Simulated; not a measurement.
Reaction (isomerisation): `OB([SiH3])C(F)Cl` → `FCB(Cl)O[SiH3]`

Program: an electronic-structure code. Geometries: PBE0-D4/def2-TZVP. ΔE: electronic, gas phase. CCSD(T)/CBS is the MP2 limit (def2-TZVPP, def2-QZVPP) plus CCSD(T) − MP2 in def2-TZVPP, frozen cores. Functionals use def2-TZVPP. Each species was taken in one conformer, which may not be the lowest.

(1) Is it downhill or uphill in electronic energy at CCSD(T)/CBS, and by how much? (Estimate.)

(2) What do these levels give: ωB97X-V, ωB97M-V, B2PLYP, SCS-MP2/def2-TZVPP, CCSD/def2-TZVPP, MP2/CBS(def2)? (Best estimate.)

Largest T1 diagnostic among the species: 0.013.

Answers

(1) Computed: Downhill: ΔE = -61.7 kcal/mol.

(2) Computed: ωB97X-V -60.3, ωB97M-V -61.4, B2PLYP -62.5, SCS-MP2/def2-TZVPP -64.1, CCSD/def2-TZVPP -62.6, MP2/CBS(def2) -64.5 kcal/mol.

From PBE to PBE0 (25 % exact exchange), in def2-TZVPP and without D4, ΔE moves by −3.6 kcal/mol. In def2-TZVPP, CCSD(T) changes the Hartree–Fock value by +8.2 kcal/mol (the triples alone add +1.4 kcal/mol) and MP2 changes it by +5.3 kcal/mol.

Wall-clock times of runs on species here (11 atoms): PBE0-D4/def2-TZVPP single point (2 runs), 3.2 to 4.1 s each; CCSD(T)/def2-TZVPP single point (2 runs), 3.9 to 4.5 min each. They ran on 4 threads of Arm Neoverse V2. The hosts were shared, and the program was a development build.
